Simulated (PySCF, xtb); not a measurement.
Ga(Cp) (C5H5Ga), SMILES [Ga+].c1cc[cH-]c1 (of its parts, which are bonded in the computed structure), neutral, multiplicity 1.

xtb with GFN2-xTB at its own geometry gives an orbital gap of 5.05 eV and a dipole moment of 2.90 D.

Geometry: TPSSh-D3(BJ)/def2-SVP. The isomer is the one that the SMILES or the coordinates give; other isomers of the formula were not compared.

**Question.** What does ωB97X/def2-TZVP (PySCF) give? (Estimate from the structure and the level; the computed values follow.)

**Answer.** gap 10.70 eV (levels -9.07 and 1.63 eV), dipole 0.22 D.
